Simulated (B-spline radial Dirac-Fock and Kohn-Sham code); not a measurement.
Mt⁴⁺: photoemission with 617 eV photons

System: the Mt⁴⁺ ion in the configuration [Rn] 5f14 6d5 (predicted ground configuration).

Method: Dirac-Hartree-Slater photoionisation with all multipoles and Dirac-Fock thresholds. Computed with an atomic code on a B-spline grid. The asymmetry parameter β is from the dipole term alone. Kinetic energies are from the vacuum level. Open shells are spread statistically over j, without multiplet splitting.

```tsv
subshell	electrons	binding (eV)	kinetic (eV)	σ (kb)	β
5p3/2	4	468.3	148.7	150	-0.54
5d3/2	4	313.4	303.6	92.1	-0.84
5d5/2	6	288.1	328.9	178	-0.17
5f5/2	6	105.2	511.8	256	0.23
5f7/2	8	100.4	516.6	?	?
6s	2	169.4	447.6	12.4	-0.03
6p1/2	2	131.2	485.8	9.62	0.18
6p3/2	4	95.66	521.3	33.6	0.16
6d3/2	2	52.50	564.5	8.03	-0.33
6d5/2	3	49.89	567.1	14.1	0.40
```

Task: What are σ and β for 5f7/2?

Result: σ = 352 kb, the largest of all subshells and 32 % of the total, and β = 0.33.

Run: 6.6 s of CPU time on 1 thread of Neoverse-V2 (shared host), peak memory 0.49 GiB.
